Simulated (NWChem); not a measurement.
AlH$_{4}$OF; SMILES of its parts O.[F][AlH2]

```xyz
7

Al     0.6919    -0.2164     0.0369
H      1.4507    -0.3227     1.4251
H      1.4313     0.0449    -1.3524
F     -0.7703    -1.0812    -0.0669
O     -0.4366     1.4502     0.1347
H     -1.3158     1.0369     0.0806
H     -0.3616     2.0484    -0.6210
```
Atoms are numbered in this order, from 1.

Structure relaxed at the PBE0/def2-SVP level.

 Unshifted, non-relativistic core excitations; the lowest 4 roots alone, so stronger bands may lie above.

Task: List the first F K-edge excitations from BHandHLYP/6-311G** (spherical d), restricted-window TDA (NWChem).

Result: 
```tsv
state	energy (eV)	dipole oscillator strength	leading excitation (squared amplitude)
S1	683.6	0.0072	1s of atom 4 or its equivalents → LUMO (0.90)
S2	683.9	0.0036	1s of atom 4 or its equivalents → LUMO+1 (0.87)
S3	685.8	0.0049	1s of atom 4 or its equivalents → LUMO+2 (0.74)
S4	686.2	0.0018	1s of atom 4 or its equivalents → LUMO+3 (0.80)
```
